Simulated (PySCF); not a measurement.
**Broadened absorption spectrum of InMe2(dmp)**

Species: InMe2(dmp), C₇H₁₈InN.
SMILES: `C[N]1(C)CC[CH2][In]<-1([CH3])[CH3]`

Method: TDDFT PBE0/def2-SVPD, vertical, gas phase, core orbitals frozen in the response, def2 core potentials past Kr in PySCF 2.14.0, density-fitted response routines. Isolated species at its PBE0-D3(BJ)/def2-SVP geometry (one conformer only). Spin–orbit coupling is left out.

Computed states:

| state | E (eV) | f |
| --- | --- | --- |
| S1 | 5.35 | 0.050 |
| S2 | 5.62 | 0.076 |
| S3 | 5.73 | 0.020 |
| S4 | 6.01 | 0.0004 |
| S5 | 6.20 | 0.0056 |
| S6 | 6.29 | 0.0067 |
| S7 | 6.49 | 0.029 |
| S8 | 6.55 | 0.0031 |
| S9 | 6.63 | 0.033 |
| S10 | 6.69 | 0.023 |

Each state is given a Gaussian of 0.25 eV full width at half maximum, with ε(max) = 2.175×10⁸ f / Δν̃ (Δν̃ the width in cm⁻¹). The cross-section is σ = 3.8235×10⁻²¹ ε cm², given in Mb (10⁻¹⁸ cm²). The width is an assumption, not a result. The curve ends short of the highest state used, and states not computed would add to its high-energy end.

(1) Give the broadened spectrum and its maxima.

(2) On this curve, what absorbance would a 10⁻⁵ mol/L sample give at 222 nm over a 1 cm path?

(3) Coming from long wavelengths, where does ε first pass 100 L mol⁻¹ cm⁻¹?

Answers

(1) 
λ (nm), σ (Mb) and a bar:
```
    203.5       2.01 ##
    204.4       1.53 #
    205.2       1.22 #
    206.0       1.03 #
    206.8       0.98 #
    207.7       1.14 #
    208.5       1.51 #
    209.3       2.16 ##
    210.1       3.16 ###
    211.0       4.78 ####
    211.8       6.74 #####
    212.6       9.23 #######
    213.5      12.66 ##########
    214.3      16.20 #############
    215.1      20.07 ################
    215.9      24.08 ###################
    216.8      28.45 #######################
    217.6      31.90 ##########################
    218.4      34.66 ############################
    219.3      36.67 #############################
    220.1      37.35 ##############################
    220.9      36.99 ##############################
    221.7      35.72 #############################
    222.6      33.47 ###########################
    223.4      31.07 #########################
    224.2      28.63 #######################
    225.1      26.18 #####################
    225.9      24.46 ####################
    226.7      23.30 ###################
    227.5      22.66 ##################
    228.4      22.43 ##################
    229.2      22.48 ##################
    230.0      22.56 ##################
    230.9      22.44 ##################
    231.7      22.01 ##################
    232.5      21.16 #################
    233.3      19.91 ################
    234.2      18.05 ##############
    235.0      16.10 #############
    235.8      14.00 ###########
    236.7      11.60 #########
    237.5       9.54 ########
    238.3       7.65 ######
    239.1       5.99 #####
    240.0       4.41 ####
    240.8       3.27 ###
    241.6       2.37 ##
    242.4       1.68 #
    243.3       1.11 #
    244.1       0.75 #
    244.9       0.49 
    245.8       0.30 
    246.6       0.19 
    247.4       0.12 
    248.2       0.07 
    249.1       0.04
```

Maxima: 230 nm (5.39 eV), ε about 5900, made up of S1 (87%) and S2 (13%) (hardly more than a shoulder); 220 nm (5.63 eV), ε about 9800, made up of S2 (84%) and S3 (14%) (ε in L mol⁻¹ cm⁻¹; maxima over ε = 5, shares over 10%). At its high-energy end, 6.09 eV, the curve is still rising (ε about 510, from S5 and S6).

(2) 222 nm is 5.585 eV, where ε is about 9200 L mol⁻¹ cm⁻¹, so A = ε c l ≈ 0.092 (Beer–Lambert, with the gas-phase spectrum and the assumed width).

(3) At about 245 nm (5.05 eV), 0.30 eV below S1.

On 2 threads of an Intel Xeon 6975P-C, shared host with 192 logical CPUs at a one-minute load of 16, this took 62 s wall, 2.4 min CPU (with the writing of density and orbital grids) and 2.2 GiB of memory at its peak.
